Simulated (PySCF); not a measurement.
Values are calculated unless marked as measured or tabulated.
**Si2GeH8NO**

The system: Si2GeH8NO, a small molecule (built as: Si site whose three back bonds go to SiH3, GeH3, OH; end group NH); neutral, doublet. The structure, one conformer, was relaxed in the gas phase by PBE0-D3(BJ)/def2-SVP. No frequency run checks that it is a minimum.

SMILES: [NH][Si](O)([SiH3])[GeH3]

Coordinates in Å:
```
Si1    -0.538   -0.275    0.244
Si2     1.671   -0.642    0.999
Ge3    -0.593    1.530   -1.327
O4     -1.529    0.152    1.515
N5     -1.082   -1.764   -0.457
H6      1.712   -1.767    1.983
H7      2.544   -0.983   -0.168
H8      2.198    0.597    1.650
H9      0.328    1.198   -2.517
H10    -0.093    2.829   -0.669
H11    -2.023    1.749   -1.851
H12    -2.039   -0.577    1.884
H13    -0.544   -2.066   -1.278
```

EPR values by unrestricted B3LYP, IGLO-III on N O Si, def2-TZVP-core on Ge, pcH-1 on H (-core: s and p functions uncontracted, three tight s functions added).

Predict g and the largest hyperfine couplings. Where does the spin sit?

g = 2.0026, 2.0042, 2.0088. The spin sits on N5 (88 %, bonded to 1 Si + 1 H) by Mulliken populations.
```csv
atom,isotope,isotropic (MHz),"dipolar, principal values (MHz)"
Si2,29Si,-91.5,"-23.2, 11.2, 12.0"
N5,14N,24.5,"-37.0, -36.1, 73.1"
H13,1H,-49.6,"-45.0, -7.9, 52.9"
Si1,29Si,55.9,"-1.6, -1.3, 2.9"
Ge3,73Ge,-31.8,"-8.5, 4.1, 4.4"
H8,1H,25.9,"-1.8, -0.4, 2.2"
```

How do the isotropic couplings move with BHandHLYP?

Si2 -91.5 to -77.7 MHz, N5 24.5 to 34.9 MHz, H13 -49.6 to -61.9 MHz, Si1 55.9 to 65.8 MHz.

Hyperfine couplings lack scalar relativity, which matters from Cu on.

The 2 runs behind this took 8.3 min in all, one thread each of Arm Neoverse V1 on a shared host, launched as `OMP_NUM_THREADS=1 python cluster_run.py task.json out`.
